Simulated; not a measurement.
At2+, 83 electrons, occupied as [Hg] 6p3. All-electron calculation, scalar-relativistic Kohn-Sham, BLYP, spin-polarised, spherical densities, finite nucleus; open shells are filled with parallel spins first (spin-orbit coupling, left out, can overturn this in heavy ions); Fermi nuclear charge, rms radius 5.5391 fm. Program: a radial shooting solver on a logarithmic mesh with Libxc functionals.

Unscreened Slater integrals over Kohn-Sham orbitals (cm^-1). They are taken over the spin-up orbitals. Empty in this configuration: 7s.

\begin{tabular}{lr}
integral & value \\ \hline
F0(6p,6p) & 84189 \\
F2(6p,6p) & 46233 \\
F0(6p,6s) & 92219 \\
G1(6p,6s) & 57713 \\
F0(6p,5d) & 102900 \\
F2(6p,5d) & 33430 \\
G1(6p,5d) & 11845 \\
G3(6p,5d) & 10505 \\
F0(6p,5p) & 105580 \\
F2(6p,5p) & 26591 \\
G0(6p,5p) & 4546.0 \\
G2(6p,5p) & 6196.2 \\
F0(6p,7s) & 54779 \\
G1(6p,7s) & 6812.0 \\
F0(6s,6s) & 104410 \\
F0(6s,5d) & 123180 \\
G2(6s,5d) & 24187 \\
F0(6s,5p) & 127750 \\
G1(6s,5p) & 10301 \\
F0(6s,7s) & 56603 \\
G0(6s,7s) & 3105.5 \\
F0(5d,5d) & 176330 \\
F2(5d,5d) & 92827 \\
F4(5d,5d) & 62449 \\
F0(5d,5p) & 194290 \\
F2(5d,5p) & 99615 \\
G1(5d,5p) & 122540 \\
G3(5d,5p) & 76656 \\
F0(5d,7s) & 59679 \\
G2(5d,7s) & 3048.4 \\
F0(5p,5p) & 220340 \\
F2(5p,5p) & 118960 \\
F0(5p,7s) & 60530 \\
G1(5p,7s) & 1707.4 \\
F0(7s,7s) & 45705 \\
\end{tabular}

Derived for the open shells (J is the average intra-shell exchange parameter used in DFT+U). 6p: J = F2/5 = 9247 cm^-1.

Timing: the run behind this took 0.34 s of wall time on one thread (processor not recorded).
